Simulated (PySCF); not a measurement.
Geometry (Å), X unknown:
```tsv
atom	x	y	z
X1	-0.02	0.00	0.00
C2	-0.03	0.00	1.98
N3	-0.03	0.00	3.15
C4	-0.01	0.00	4.55
H5	-1.04	-0.02	4.94
H6	0.49	0.90	4.93
H7	0.52	-0.89	4.93
C8	-0.01	0.00	-1.97
N9	0.01	0.00	-3.14
C10	0.03	-0.01	-4.54
H11	-0.99	0.05	-4.94
H12	0.50	-0.93	-4.91
H13	0.61	0.86	-4.91
C14	1.90	0.00	0.02
O15	3.05	0.01	0.02
C16	-0.97	1.67	0.00
O17	-1.53	2.68	0.00
C18	-0.98	-1.67	0.00
O19	-1.55	-2.67	-0.01
```

Total charge 0, multiplicity 1, PBE0-D3(BJ)/def2-SVP geometry.

GIAO shieldings of the other atoms, PBE0, x2c-TZVPall-2c with free s on X and pcSseg-1 elsewhere, two-component X2C with screened spin–orbit coupling, gas phase (PySCF).

| atoms | spin-free (ppm) | with spin–orbit (ppm) |
| --- | --- | --- |
| O15/O17/O19 | -105.5 | -104.5 |
| N3/N9 | 72.5 | 72.9 |
| C2/C8 | 1.7 | 15.8 |
| C4/C10 | 156.4 | 156.9 |
| C14/C16/C18 | -45.0 | -33.6 |
| H5/H6/H7/H11/H12/H13 | 27.91 | 27.89 |

The difference holds spin–orbit coupling.

Task: What is X, and roughly what is its own shielding with spin–orbit coupling?

Result: X is ruthenium (Ru); σ = 756 ppm at X1. The compound is `C[N+]#[C-]->[Ru](<-[C-]#[O+])(<-[C-]#[O+])(<-[C-]#[O+])<-[C-]#[N+]C`, C7H6N2O3Ru.

Time and hardware: of two timed runs behind this (inputs of 19 atoms), the shorter took 4.5 min of wall time and the longer 15 min, on one thread of Arm Neoverse V1. The hosts were shared with other jobs, which can slow a run.
